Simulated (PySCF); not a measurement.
Geometry:
```
atom   x (Å)   y (Å)   z (Å)
  C1   0.840   1.847   0.316
  C2  -0.380   0.953   0.198
  C3  -1.711   1.612   0.415
  C4  -1.831   2.937   0.701
  C5  -3.099   3.603   0.923
  O6  -4.207   3.177   0.911
 Cl7  -2.823   5.373   1.268
  O8  -2.808   0.867   0.320
  C9  -2.757  -0.512   0.049
 H10   1.754   1.263   0.142
 H11   0.817   2.661  -0.423
 H12   0.915   2.297   1.317
 H13  -0.398   0.477  -0.799
 H14  -0.298   0.115   0.912
 H15  -0.934   3.546   0.772
 H16  -3.799  -0.852   0.026
 H17  -2.293  -0.727  -0.927
 H18  -2.221  -1.068   0.835
```

Geometry: PBE0-D3(BJ)/def2-SVP; GIAO shifts from PySCF 2.14, gas phase, non-relativistic, averaged over equivalent atoms.

At B3LYP/pcSseg-1 (205 basis functions, 29 s wall time on 1 thread of an Arm Neoverse V2, shared host):
```tsv
atoms	δ (ppm)
C3	179.9
C5	167.2
C4	103.9
C9	54.0
C2	25.6
C1	11.0
O6	545.3
O8	164.9
Cl7	486.0
H15	4.83
H16/H17/H18	3.71
H13/H14	2.10
H10/H11/H12	1.10
```

Referencing at the same level of theory: 13C (σ = 179.24 ppm) and 1H (σ = 31.38 ppm) against TMS; 17O (σ = 334.04 ppm) against H2O; 35Cl (σ = 930.46 ppm) vs HCl.

Task: Estimate the result of repeating the calculation with PBE0/pcSseg-1.

Result: 
| atoms | δ at PBE0/pcSseg-1 | change |
| --- | --- | --- |
| C3 | 178.6 | -1.3 |
| C5 | 165.2 | -2.0 |
| C4 | 103.1 | -0.8 |
| C9 | 53.3 | -0.7 |
| C2 | 24.8 | -0.8 |
| C1 | 10.4 | -0.6 |
| O6 | 542.0 | -3.3 |
| O8 | 159.4 | -5.5 |
| Cl7 | 474.3 | -11.7 |
| H15 | 4.89 | +0.06 |
| H16/H17/H18 | 3.68 | -0.03 |
| H13/H14 | 2.07 | -0.03 |
| H10/H11/H12 | 1.09 | -0.01 |

δ = σ(ref) − σ, references computed at the same level: TMS for 13C (184.41 ppm) and 1H (31.27 ppm); 17O (334.56 ppm) against H2O; 35Cl (943.27 ppm) vs HCl.

The largest change is at Cl7 (chlorine bonded to C). Cost: 205 basis functions, 38 s wall time on 1 thread of an Arm Neoverse V2, shared host. The order of the carbon signals is the same at both levels.

Carbons that carry Cl, above all several Cl atoms, come out too deshielded, partly because spin–orbit coupling is missing. Unscaled 17O shifts of doubly bonded oxygen tend to come out too high, by tens of ppm or more. Experimental scales use liquid or dissolved standards, which lie at an offset from isolated H2O (liquid H2O: subtract about 36 ppm).
